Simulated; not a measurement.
One change: `CC=C1CC1` becomes `BC=C1CC1`.

PBE0-D4/def2-TZVP geometries, multiplicity 1.

```
                                          property  `CC=C1CC1`
                LUMO energy (PBE0/def2-TZVPP) / eV        0.42
             HOMO–LUMO gap (B3LYP/def2-TZVPP) / eV        6.93
                 LUMO energy (PBE/def2-TZVPP) / eV       -0.58
                HOMO energy (PBE0/def2-TZVPP) / eV       -6.95
             HOMO energy (ωB97M-V/def2-TZVPP) / eV       -9.17
size of the dipole moment (ωB97M-V/def2-TZVPP) / D        0.14
```

(1) What does the change do to each property? (Estimate.)

Results:

(1) The calculation gave: 
| property | `BC=C1CC1` | shift |
| --- | --- | --- |
| LUMO energy (PBE0/def2-TZVPP) / eV | -1.89 | -2.31 |
| HOMO–LUMO gap (B3LYP/def2-TZVPP) / eV | 5.68 | -1.25 |
| LUMO energy (PBE/def2-TZVPP) / eV | -2.84 | -2.26 |
| HOMO energy (PBE0/def2-TZVPP) / eV | -7.99 | -1.04 |
| HOMO energy (ωB97M-V/def2-TZVPP) / eV | -10.17 | -1.00 |
| size of the dipole moment (ωB97M-V/def2-TZVPP) / D | 2.04 | 1.90 |

With PBE0 the HOMO falls by 1.04 eV and the LUMO falls by 2.31 eV, so the gap narrows by about 1.27 eV. PBE moves the HOMO by -1.12 eV and ωB97M-V by -1.00 eV. Dipoles are sizes alone; their direction can turn.

B3LYP here is the variant with VWN-RPA as its local correlation; programs differ in this.

Positive LUMOs are unbound, so they and the gaps depend on the basis.

Wall-clock times of runs on species here (12 to 13 atoms): PBE0-D4/def2-TZVPP single point (2 runs), 1.4 to 1.9 s each; wB97M-V/def2-TZVPP single point (2 runs), 7 to 7.5 s each; PBE0-D4/def2-TZVP relaxation (2 runs), 13 to 19 s each. They ran on 4 threads of Arm Neoverse V2 or Intel Xeon 6975P-C. The hosts were shared with other jobs. The program was a development build.
